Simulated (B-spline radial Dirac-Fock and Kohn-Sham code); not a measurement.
## How the binding energies of Md⁴⁵⁺ add up

System: mendelevium as Md⁴⁵⁺ in the configuration [Kr] 4d10 4f10; nuclear rms radius 5.8921 fm (A = 258).

Model: multi-electron Dirac-Fock with separately optimised hole states, Breit and Lamb-shift corrections added in first order. Program: a radial finite-basis atomic code. Correlation energy is missing from these numbers. Energies are counted from the vacuum level.

All terms are in eV, carry their sign (relaxation lowers the binding energy) and add up to the binding energy; ⟨r⟩ is the mean radius of the orbital in the initial state.

```
  subshell  −ε (Koopmans)  relaxation    Breit      QED  binding energy  ⟨r⟩ (bohr)
    K (1s)       148540.4      -88.93  -668.29  -359.11        147424.1       0.012
   L1 (2s)        30471.1      -43.99   -88.30   -63.47         30275.3       0.049
L2 (2p1/2)        29525.6      -50.41  -146.11    -8.32         29320.8       0.039
L3 (2p3/2)        23356.3      -42.40   -72.00    -9.08         23232.8       0.050
   M1 (3s)         9331.7      -17.72   -19.13   -15.00          9279.9       0.127
M2 (3p1/2)         8900.2      -19.35   -31.42    -2.49          8847.0       0.118
M3 (3p3/2)         7420.4      -15.68   -14.88    -2.64          7387.2       0.139
M4 (3d3/2)         6760.5      -19.07   -13.88     0.85          6728.4       0.119
M5 (3d5/2)         6479.7      -17.88    -9.53     0.18               ?       0.125
   N1 (4s)         3755.1       -3.66    -5.59    -4.40          3741.4       0.268
N2 (4p1/2)         3553.5       -3.91    -8.90    -0.70          3540.0       0.265
N3 (4p3/2)         3119.3       -2.81    -4.00    -0.78          3111.7       0.298
N4 (4d3/2)         2804.5       -3.22    -3.47     0.21          2798.0       0.289
N5 (4d5/2)         2724.8       -2.88    -2.27     0.03          2719.7       0.298
 N6,7 (4f)         2319.1       -3.62    -0.86     0.18          2314.9       0.278
```

Q: Which binding energy belongs in the row of M5 (3d5/2)?

A: 6452.4 eV, the sum of the terms in that row (to rounding).

For the deepest level, K (1s), the Breit terms make up -0.453 % of the binding energy, QED -0.244 % and orbital relaxation -0.060 %.

Going to the tabulated ground configuration of the next ion removes an electron from N6,7 (4f), computed at 2314.9 eV. NIST lists 2200 ± 110 eV as the ionisation energy of this species (theoretical), -114.85 eV from the computed value. Where a p, d or f shell is open in either ion the computed value averages over both j values and all terms, while the table refers to the lowest levels; that difference holds spin-orbit splitting (largest in heavy or highly charged ions), term energies where several electrons share open shells, and correlation, and it can reach 10 % or more.
